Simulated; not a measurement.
Reaction (substitution at a C–Si bond): `F[SiH2][CH2][AlH2]` + HCl → `[AlH2][CH2]Cl` + `F[SiH3]`

Calculated with an electronic-structure code (gas phase, PBE0-D4/def2-TZVP geometries, no zero-point term in ΔE). CCSD(T)/CBS is the MP2 limit (def2-TZVPP, def2-QZVPP) plus CCSD(T) − MP2 in def2-TZVPP, frozen cores. This one scheme is used for every species. Functionals use def2-TZVPP. One conformer a species, not always the lowest.

Question: Is it downhill or uphill in electronic energy at CCSD(T)/CBS, and by how much? (Estimate.)

Answer: The calculation gave: Uphill: ΔE = +1.04 eV.

Question: What do these levels give: r2SCANh-D4, PBE0, BHLYP, CAM-B3LYP, LC-ωPBE, HF/def2-SVP? (Best estimate.)

Answer: the program gave: r2SCANh-D4 1.08, PBE0 1.03, BHLYP 0.97, CAM-B3LYP 0.98, LC-ωPBE 1.07, HF/def2-SVP 0.94 eV.

Largest T1 diagnostic among the species: 0.011.

From PBE to PBE0 (25 % exact exchange), in def2-TZVPP and without D4, ΔE moves by +0.04 eV. Leaving LDA and LC-ωPBE aside and taking each functional with its dispersion term where it has one, the values, not all of them listed here, spread over 0.15 eV, from BLYP-D4 to B97M-V. LDA lies +0.10 eV from PBE without D4.

Wall times of runs on species here (2 to 10 atoms): CCSD(T)/def2-SVP single point (4 runs), 0.1 to 3.6 s each; PBE0-D4/def2-TZVP vibrational analysis (4 runs), 1.5 s to 2.9 min each. They ran on 2 threads of Arm Neoverse V1 (where recorded). Some hosts were shared with other jobs. The program was a development build.
